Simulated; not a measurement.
The numbers below are computed, except where a source is named.
Ho4+, configuration [Xe] 4f9. Level of theory: Dirac Kohn-Sham, PW91, spin-unpolarised, spherical densities, finite nucleus; open shells fill j = l - 1/2 first; Fermi nuclear charge, rms radius 5.2022 fm (a radial shooting solver on a logarithmic mesh with Libxc functionals).

Unscreened Slater integrals over Kohn-Sham orbitals (cm^-1). Large and small components are both included.

\begin{tabular}{lr}
integral & value \\ \hline
F0(4f7/2,4f7/2) & 271010 \\
F2(4f7/2,4f7/2) & 129110 \\
F4(4f7/2,4f7/2) & 81049 \\
F6(4f7/2,4f7/2) & 58320 \\
F0(4f7/2,4f5/2) & 272670 \\
F2(4f7/2,4f5/2) & 129930 \\
F4(4f7/2,4f5/2) & 81577 \\
G2(4f7/2,4f5/2) & 129590 \\
G4(4f7/2,4f5/2) & 81370 \\
G6(4f7/2,4f5/2) & 58557 \\
F0(4f7/2,5p3/2) & 166700 \\
F2(4f7/2,5p3/2) & 56125 \\
G2(4f7/2,5p3/2) & 27148 \\
G4(4f7/2,5p3/2) & 21457 \\
F0(4f7/2,5p1/2) & 175090 \\
G4(4f7/2,5p1/2) & 24878 \\
F0(4f5/2,4f5/2) & 274360 \\
F2(4f5/2,4f5/2) & 130790 \\
F4(4f5/2,4f5/2) & 82126 \\
F0(4f5/2,5p3/2) & 167070 \\
F2(4f5/2,5p3/2) & 55682 \\
G2(4f5/2,5p3/2) & 26513 \\
G4(4f5/2,5p3/2) & 21031 \\
F0(4f5/2,5p1/2) & 175520 \\
G2(4f5/2,5p1/2) & 31289 \\
F0(5p3/2,5p3/2) & 138170 \\
F2(5p3/2,5p3/2) & 74923 \\
F0(5p3/2,5p1/2) & 142150 \\
G2(5p3/2,5p1/2) & 76123 \\
F0(5p1/2,5p1/2) & 146640 \\
\end{tabular}

Time and hardware: the run behind this took 0.2 s on one thread of Arm Neoverse N1. The host was shared with other jobs, which can slow a run.
